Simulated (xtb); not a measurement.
Au, charge +3, singlet (GFN-xTB shapes and energies of metal compounds can be far from the true ones) (a state made from the parent by changing its charge); xtb with GFN0-xTB.

Here is a job for xtb.
```
$ xtb mol.xyz --gfn 0 --chrg 3 --uhf 0 --json

# file mol.xyz
1

Au     0.00000000     0.00000000     0.00000000
```

### Question
Write the output that xtb gives for this input, abridged.

### Answer

```
   ID    Z sym.   atoms
    1   79 Au     1

           -------------------------------------------------
          |                Calculation Setup                |
           -------------------------------------------------

           -------------------------------------------------
          |                 G F N 0 - x T B                 |
           -------------------------------------------------

          ...................................................
          :                      SETUP                      :
          :.................................................:
          :  # basis functions                  10          :
          :  # atomic orbitals                   9          :
          :  # shells                            3          :
          :  # electrons                         8          :
          :  electronic temp.          300.0000000     K    :
          :  accuracy                    1.0000000          :
          :  -> integral cutoff          0.2500000E+02      :
          :  -> integral neglect         0.1000000E-07      :
          ...................................................

         :::::::::::::::::::::::::::::::::::::::::::::::::::::
         ::                     SUMMARY                     ::
         :::::::::::::::::::::::::::::::::::::::::::::::::::::
         :: total energy               2.409840311028 Eh    ::
         :: gradient norm              0.000000000000 Eh/a0 ::
         :: HOMO-LUMO gap              0.000000000000 eV    ::
         ::.................................................::
         :: H0 energy                 -5.479810646380 Eh    ::
         :: repulsion energy           0.000000000000 Eh    ::
         :: electrostat energy         7.889650957408 Eh    ::
         :: -> Gsolv                   0.000000000000 Eh    ::
         ::    -> Gsasa                0.000000000000 Eh    ::
         ::    -> Gshift               0.000000000000 Eh    ::
         :: dispersion energy          0.000000000000 Eh    ::
         :: short-range corr.          0.000000000000 Eh    ::
         :: add. restraining           0.000000000000 Eh    ::
         :: total charge               3.000000000000 e     ::
         :::::::::::::::::::::::::::::::::::::::::::::::::::::

           -------------------------------------------------
          |                Property Printout                |
           -------------------------------------------------

    * Orbital Energies and Occupations

         #    Occupation            Energy/Eh            Energy/eV
      -------------------------------------------------------------
         1        1.6000           -0.6843821             -18.6230
         2        1.6000           -0.6843821             -18.6230
         3        1.6000           -0.6843821             -18.6230
         4        1.6000           -0.6843821             -18.6230 (HOMO)
         5        1.6000           -0.6843821             -18.6230 (LUMO)
         6                         -0.3769560             -10.2575
         7                         -0.3769560             -10.2575
         8                         -0.3769560             -10.2575
         9                         -0.0999418              -2.7196
      -------------------------------------------------------------
                  HL-Gap            0.0000000 Eh            0.0000 eV
             Fermi-level            0.0000000 Eh            0.0000 eV

     #   Z          covCN         q      C6AA      α(0)
     1  79 Au       0.000     3.000   152.821    25.062

 Mol. C6AA /au·bohr⁶  :        152.820568
 Mol. C8AA /au·bohr⁸  :      14930.014274
 Mol. α(0) /au        :         25.061587

Wiberg/Mayer (AO) data.
largest (>0.10) Wiberg bond orders for each atom

 ---------------------------------------------------------------------------
     #   Z sym  total        # sym  WBO       # sym  WBO       # sym  WBO
 ---------------------------------------------------------------------------
     1  79 Au   0.000
 ---------------------------------------------------------------------------

 dipole moment from electron density (au)
     X       Y       Z
   0.0000   0.0000   0.0000  total (Debye):    0.000

           -------------------------------------------------
          | TOTAL ENERGY                2.409840311028 Eh   |
          | GRADIENT NORM               0.000000000000 Eh/α |
          | HOMO-LUMO GAP               0.000000000000 eV   |
           -------------------------------------------------

normal termination of xtb
```
